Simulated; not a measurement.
Pulling on the Sn1–H2 bond in BrHSn (SMILES [Br][SnH]) (multiplicity 1 held, fragments rigid). Energies count from the point at 1.785 Å.
Geometry at that point (charge 0, multiplicity 1):
```xyz
3

Sn    -0.580    -0.484     0.712
H     -1.735    -1.056    -0.523
Br     0.878     0.721    -1.002
```

Restricted levels (R-, RO-) in cc, def2 and unpolarised 6-31G sets keep to the state of the molecule at rest. Active spaces are followed from a long bond inwards. Curves can end on different states.

Correlated levels freeze the cores. Filled d and f shells under p-block atoms count as core.

Codes used: the program with Gaussian orbitals. Each number belongs to the level named beside it. In def2 rows elements past Kr take small-core potentials, without spin–orbit coupling.

R-PBE/def2-TZVPP gives 356.2 kJ/mol for the energy at R = 5.712 Å.

Question: Where do these levels fall relative to PBE: R-r2SCAN/def2-TZVPP, R-B3LYP/def2-TZVPP, R-wB97X-V/def2-TZVPP, R-MP2/def2-TZVPP, R-CCSD(T)/def2-TZVPP, SC-NEVPT2 on CASSCF(2,2)/def2-TZVPP, FIC-MRCISD+Q on CASSCF(2,2)/def2-TZVPP.

Answer: R-r2SCAN/def2-TZVPP 33.1; R-B3LYP/def2-TZVPP 39.0; R-wB97X-V/def2-TZVPP 173.2; R-MP2/def2-TZVPP 19.8; R-CCSD(T)/def2-TZVPP -164.2; SC-NEVPT2 on CASSCF(2,2)/def2-TZVPP -105.4; FIC-MRCISD+Q on CASSCF(2,2)/def2-TZVPP -88.9 kJ/mol. 4 of 7 lie above PBE; the widest gap is to R-wB97X-V/def2-TZVPP. Restricted coupled cluster breaks down on a bond stretched this far (T1 = 0.13): the R-CCSD(T) value, well below both multireference levels, is a failure of the method and not the bond's true energy.

Doubts at one or more of the structures used: a restricted determinant that unrestricted orbitals would lower (R-PBE/def2-TZVPP, R-r2SCAN/def2-TZVPP, R-B3LYP/def2-TZVPP, R-wB97X-V/def2-TZVPP, R-MP2/def2-TZVPP, R-CCSD(T)/def2-TZVPP); other coupled-cluster roots lie near (R-CCSD(T)/def2-TZVPP); T1 above 0.05 (R-CCSD(T)/def2-TZVPP).
